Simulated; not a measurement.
The numbers below are computed, except where a source is named.
The berkelium ion Bk3+, configuration [Xe] 4f14 5d10 5f(up 4.5, down 4.5) 6p6 6s(up 1, down 0) (fractional occupations, a model configuration).

Level of theory: scalar-relativistic Kohn-Sham, PBE, spin-polarised, spherical densities, finite nucleus; Fermi nuclear charge, rms radius 5.82 fm (estimated from 0.836 A^(1/3) + 0.57 fm) (a radial shooting solver on a logarithmic mesh with Libxc functionals).

Energy parts (hartree):
total: -32044.6818
kinetic: 38536.1465
electron-nucleus: -81805.7144
Hartree: 11743.8646
exchange-correlation: -518.9785

Orbitals (lengths in bohr, moments of r in powers of bohr; <r^-3> diverges for s and p1/2; r(max) is where P^2 peaks; r(90%) holds 90 % of the orbital's charge):
orbital  occ.  eigenvalue (hartree)  r(90%)  <r^-3>       <r^4>    r(max)
1s up       1             -4854.119  0.0235       -   1.471e-07  0.007360
1s down     1             -4854.115  0.0235       -   1.471e-07  0.007360
2s up       1             -927.3919  0.0828       -  0.00001960   0.04444
2s down     1             -927.3901  0.0828       -  0.00001960   0.04444
2p up       3             -755.9049  0.0819   59690  0.00001887   0.03857
2p down     3             -755.9032  0.0819   59690  0.00001887   0.03857
3s up       1             -238.8597   0.201       -   0.0006891    0.1262
3s down     1             -238.8580   0.201       -   0.0006891    0.1262
3p up       3             -191.8295   0.212   14790   0.0008568    0.1303
3p down     3             -191.8277   0.212   14790   0.0008568    0.1303
3d up       5             -154.2100   0.200    1561   0.0006666    0.1068
3d down     5             -154.2082   0.200    1561   0.0006666    0.1068
4s up       1             -63.45610   0.420       -     0.01354    0.2803
4s down     1             -63.45334   0.420       -     0.01354    0.2803
4p up       3             -48.12120   0.460    3998     0.01931    0.3021
4p down     3             -48.11811   0.460    3998     0.01931    0.3021
4d up       5             -33.80427   0.487   389.0     0.02388    0.3047
4d down     5             -33.80083   0.487   389.0     0.02388    0.3047
4f up       7             -19.05068   0.495   88.87     0.02526    0.2619
4f down     7             -19.04730   0.495   88.88     0.02526    0.2619
5s up       1             -15.17946   0.847       -      0.2282    0.5743
5s down     1             -15.17409   0.847       -      0.2280    0.5744
5p up       3             -10.31876   0.966    1002      0.3828    0.6409
5p down     3             -10.31266   0.965    1003      0.3818    0.6409
5d up       5              -5.50835    1.15   81.01      0.7533    0.7176
5d down     5              -5.49771    1.14   81.23      0.7489    0.7173
5f up     4.5              -1.16134    1.86   9.289       5.521    0.8947
5f down   4.5              -1.14090    1.87   9.337       5.617    0.8915
6s up       1              -3.02948    1.87       -       5.325     1.209
6s down     0              -2.99960    1.87       -       5.372     1.209
6p up       3              -1.86898    2.33   161.8       12.82     1.453
6p down     3              -1.84508    2.34   159.5       13.10     1.456

The highest occupied level is 5f down at -31.045 eV. The configuration is held as typed, so some empty levels lie below it. Spin moment in Bohr magnetons: 1. The density falls to 0.001 e/bohr^3 at r = 3.43 bohr. The spin density at the nucleus is 2479 e/bohr^3 (1s 7, 2s 2, 3s 1, 4s -0, 5s 2, 6s 2467).

The run behind this took 0.41 s on one thread (processor not recorded).
